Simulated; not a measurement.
Values are calculated unless marked as measured or tabulated.
Isoelectronic series with 19 electrons, all held in the configuration [Ar] 3d1, which need not be the ground one along the series. Code: a radial shooting solver on a logarithmic mesh with Libxc functionals. Model: scalar-relativistic Kohn-Sham, r2SCAN, spin-polarised, spherical densities, finite nucleus; open shells are filled with parallel spins first (spin-orbit coupling, left out, can overturn this in heavy ions); meta-GGA in the generalised Kohn-Sham scheme; Fermi nuclear charge, rms radius of each element as measured or else 0.836 A^(1/3) + 0.57 fm. Total energies (hartree) and orbital eigenvalues (eV):

[
 {"ion": "Tm50+", "E (hartree)": "-11223.2973", "3d up": "-4368.639", "3p down": "-4720.932", "3p up": "-4729.136"},
 {"ion": "Lu52+", "E (hartree)": "-11964.7256", "3d up": "-4704.759", "3p down": "-5081.253", "3p up": "-5089.750"},
 {"ion": "Ta54+", "E (hartree)": "-12734.6107", "3d up": "-5053.477", "3p down": "-5455.765", "3p up": "-5464.557"},
 {"ion": "Re56+", "E (hartree)": "-13533.5224", "3d up": "-5414.832", "3p down": "-5844.619", "3p up": "-5853.710"},
 {"ion": "Ir58+", "E (hartree)": "-14362.1978", "3d up": "-5788.866", "3p down": "-6247.971", "3p up": "-6257.363"},
 {"ion": "Au60+", "E (hartree)": "-15221.4291", "3d up": "-6175.621", "3p down": "-6665.982", "3p up": "-6675.678"},
 {"ion": "Tl62+", "E (hartree)": "-16112.0509", "3d up": "-6575.141", "3p down": "-7098.822", "3p up": "-7108.825"},
 {"ion": "Bi64+", "E (hartree)": "-17034.9625", "3d up": "-6987.471", "3p down": "-7546.665", "3p up": "-7556.979"},
 {"ion": "At66+", "E (hartree)": "-17991.2089", "3d up": "-7412.658", "3p down": "-8009.695", "3p up": "-8020.322"},
 {"ion": "Fr68+", "E (hartree)": "-18981.4358", "3d up": "-7850.756", "3p down": "-8488.107", "3p up": "-8499.051"},
 {"ion": "Ac70+", "E (hartree)": "-20007.6039", "3d up": "-8301.804", "3p down": "-8982.086", "3p up": "-8993.350"},
 {"ion": "Pa72+", "E (hartree)": "-21070.3458", "3d up": "-8765.862", "3p down": "-9491.846", "3p up": "-9503.435"},
 {"ion": "Np74+", "E (hartree)": "-22171.0919", "3d up": "-9242.980", "3p down": "-10017.60", "3p up": "-10029.52"},
 {"ion": "Am76+", "E (hartree)": "-23310.6730", "3d up": "-9733.221", "3p down": "-10559.58", "3p up": "-10571.83"},
 {"ion": "Bk78+", "E (hartree)": "-24492.8274", "3d up": "-10236.62", "3p down": "-11117.98", "3p up": "-11130.56"},
 {"ion": "Es80+", "E (hartree)": "-25717.1327", "3d up": "-10753.25", "3p down": "-11693.07", "3p up": "-11706.00"}
]

Cost: 16 timed runs behind this needed 0.17 to 0.18 s of wall time each (median 0.17 s), on one thread (processor not recorded).
